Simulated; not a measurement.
# Molecular dynamics of CH$_{3}$BF$_{2}$

Input file:

```yaml
crystal:
  periodic: [false, false, false]
  atoms:
    - { symbol: B, position_ang: [-0.005476, -0.007008, 0.019522] }
    - { symbol: C, position_ang: [-0.009683, -0.016685, 1.587921] }
    - { symbol: H, position_ang: [-0.987123, -0.301709, 2.007086] }
    - { symbol: H, position_ang: [0.766463, -0.688879, 1.991251] }
    - { symbol: H, position_ang: [0.231807, 0.994804, 1.965989] }
    - { symbol: F, position_ang: [1.13607, 0.006797, -0.679021] }
    - { symbol: F, position_ang: [-1.132057, 0.012681, -0.701247] }
basis:
  gaussian: { orbitals: "6-31G*" }
hamiltonian:
  xc: pbe
  dispersion: d4
md:
  timestep: 4.0
  n_steps: 40
  ensemble: nvt_langevin
  temperature: 400.0
  initial_velocities: maxwell_boltzmann
  seed: 924572
  friction: 0.01
```

Command:

```bash
$ dft run input.yaml --threads 1 --pin off --max-ram 2048MiB --backend cpu --events-out ev --progress --plain --runs-dir out
```

It starts from a relaxed structure.

Output, in part (step lines, the closing report, with atoms numbered from 0):

```
md step     0: t =     0.00 fs  T =   342.9 K  F+E_penalty+E_count = -7191.54044952 eV  E_kin = 0.310224 eV  (23 SCF iters)
[... lines left out ...]
Total energy: -7172.80410465 eV, -263.5956889445 hartree
Atom 0 at     0.219710     0.042819    -0.430954 Å, force    -3.380796    -1.622955     1.803967 eV/Å
Atom 1 at     0.337300    -0.418881     1.121110 Å, force     0.001818     0.324438    -1.436402 eV/Å
Atom 2 at    -8.433135    -3.863017    10.240234 Å, force    -0.000002     0.000007    -0.000012 eV/Å
Atom 3 at    -3.325544   -20.348505     9.070186 Å, force     0.000012    -0.000001    -0.000009 eV/Å
Atom 4 at     0.749476     9.722202    12.775377 Å, force     0.000017     0.000001    -0.000040 eV/Å
Atom 5 at     0.782086     0.766613    -1.336582 Å, force     0.801654     0.564580    -0.837599 eV/Å
Atom 6 at    -1.154431    -0.435296    -0.649378 Å, force     2.577298     0.733931     0.470095 eV/Å
Dipole moment:     0.365463     0.294187    -0.633041 e Å
```

The steps, from the saved trajectory:

| time (fs) | T (K) | potential energy less start (eV) |
| --- | --- | --- |
| 0 | 343 | 0.000 |
| 4 | 274 | 0.309 |
| 8 | 195 | 1.442 |
| 12 | 462 | 0.952 |
| 16 | 1771 | 2.929 |
| 20 | 5040 | 6.822 |
| 24 | 3012 | 6.927 |
| 28 | 3676 | 7.388 |
| 32 | 7451 | 11.853 |
| 36 | 5963 | 13.306 |
| 40 | 8672 | 17.470 |
| 44 | 6586 | 18.186 |
| 48 | 5790 | 18.597 |
| 52 | 4922 | 18.791 |
| 56 | 4625 | 18.801 |
| 60 | 4163 | 18.786 |
| 64 | 3870 | 18.819 |
| 68 | 3578 | 18.797 |
| 72 | 3107 | 18.749 |
| 76 | 3306 | 18.483 |
| 80 | 2804 | 18.713 |
| 84 | 2750 | 18.775 |
| 88 | 2819 | 18.562 |
| 92 | 2505 | 18.834 |
| 96 | 2399 | 18.808 |
| 100 | 2400 | 18.711 |
| 104 | 2266 | 18.545 |
| 108 | 1907 | 18.614 |
| 112 | 1815 | 18.630 |
| 116 | 1980 | 18.563 |
| 120 | 1956 | 18.535 |
| 124 | 1614 | 18.711 |
| 128 | 1585 | 18.775 |
| 132 | 1724 | 18.586 |
| 136 | 1390 | 18.706 |
| 140 | 1342 | 18.680 |
| 144 | 1366 | 18.610 |
| 148 | 1443 | 18.542 |
| 152 | 1226 | 18.677 |
| 156 | 1051 | 18.804 |
| 160 | 1120 | 18.736 |

The run went to its last step. The temperature shot up to 8700 K, far beyond the bath's, so the integration failed: the time step of 4 fs is too long for the fastest motions that this run met, and the later frames carry no physical meaning.

Parted: C2–H3 1.10 → 13.11 Å, C2–H4 1.10 → 21.77 Å, C2–H5 1.11 → 15.45 Å. It ends as CBF2 + H + H + H. Pairs count as bonded within 1.25 times the sum of covalent radii (0.12 Å more for H–H).

Last frame:

```xyz
7
Properties=species:S:1:pos:R:3
B 0.220 0.043 -0.431
C 0.337 -0.419 1.121
H -8.433 -3.863 10.240
H -3.325 -20.349 9.070
H 0.750 9.722 12.775
F 0.782 0.767 -1.337
F -1.154 -0.435 -0.649
```

Time of the run: 5.1 min on 1 thread of Arm Neoverse N1, on a shared host, peak memory 0.11 GiB.
